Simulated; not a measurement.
Gas-phase electronic energies from the program, PBE0-D4/def2-TZVP geometries. CCSD(T)/CBS is the MP2 limit (def2-TZVPP, def2-QZVPP) plus CCSD(T) − MP2 in def2-TZVPP, frozen cores. Functionals use def2-TZVPP. Elements past krypton have def2 core potentials. For Sn outer-core shells are correlated without core-valence functions, which leaves a few kJ/mol of doubt a bond. One conformer a species, not always the lowest.

`FC[S][SnH3]` + `OC(F)(F)F` → `FC(F)(F)[O][SnH3]` + `FCS`  (ligand exchange at the Sn–S bond)

`FC[S][SnH3]`:

Z-matrix (Å, degrees):
```
C
S 1 1.798
F 1 1.378 2 112.7
H 1 1.092 2 111.3 3 -121.0
H 1 1.092 2 106.6 3 118.8
Sn 2 2.411 1 98.5 3 65.0
H 6 1.702 2 110.5 1 -82.6
H 6 1.706 2 106.0 1 37.9
H 6 1.703 2 106.0 1 157.2
```

`OC(F)(F)F`:

```xyz
6

O    -0.342    0.058    1.034
C     0.248   -0.033   -0.166
F    -0.211   -1.069   -0.880
F     1.546   -0.190    0.016
F     0.051    1.061   -0.914
H    -1.291    0.172    0.910
```

`FC(F)(F)[O][SnH3]`:

Cartesian coordinates in Å:
```
F -0.960 0.364 -2.406
C -0.115 0.153 -1.398
F 0.129 -1.185 -1.357
F 1.057 0.724 -1.739
O -0.596 0.610 -0.269
Sn 0.037 -0.077 1.513
H -0.792 -1.538 1.753
H 1.721 -0.239 1.388
H -0.481 1.187 2.516
```

`FCS`:

```xyz
6

F     0.976    0.501   -1.064
C     0.169   -0.317   -0.310
S    -1.187    0.556    0.463
H     0.790   -0.808    0.440
H    -0.282   -1.062   -0.968
H    -0.466    1.130    1.439
```

```
             level  ΔE (kcal/mol)
           ωB97X-V            2.6
     HF/def2-TZVPP            2.4
SCS-MP2/def2-TZVPP            3.2
   CCSD/def2-TZVPP            3.4
CCSD(T)/def2-TZVPP            3.7
SCS-MP2/def2-QZVPP            3.3
      HF/CBS(def2)            1.9
     MP2/CBS(def2)            5.0
```

What does CCSD(T)/CBS give? (Best estimate.)

Computed: +4.0 kcal/mol. The listed levels differ from it by -1.4, -1.6, -0.8, -0.6, -0.3, -0.7, -2.1, 1.0 kcal/mol.

Largest T1 diagnostic among the species: 0.013.

In def2-TZVPP, CCSD(T) changes the Hartree–Fock value by +1.2 kcal/mol (the triples alone add +0.3 kcal/mol) and MP2 changes it by +2.2 kcal/mol.

CCSD(T)/CBS has its own doubt, a few kJ/mol and more with outer-core shells, so smaller differences from it don't rank the levels.

Wall-clock times of runs on species here (6 to 9 atoms): PBE0-D4/def2-TZVPP single point (4 runs), 1.4 to 3.9 s each on 2 to 4 threads; wB97X-V/def2-TZVPP single point (4 runs), 3.9 to 9.5 s each on 2 to 4 threads; MP2/def2-QZVPP single point (3 runs), 7 to 22 s each on 2 to 4 threads; CCSD(T)/def2-QZVPP single point, 18 s on one NVIDIA H100 GPU, with 2 threads; CCSD(T)/def2-TZVPP single point (4 runs), 6 s to 6.6 min each on 2 to 4 threads, plus one NVIDIA H100 GPU for one of the runs; PBE0-D4/def2-TZVP vibrational analysis (3 runs), 38 s to 2.8 min each on 2 to 4 threads. They ran on AMD EPYC 7R13 or Arm Neoverse V1 (where recorded). Some hosts and some GPUs were shared, so the times are rough. The program was a development build.
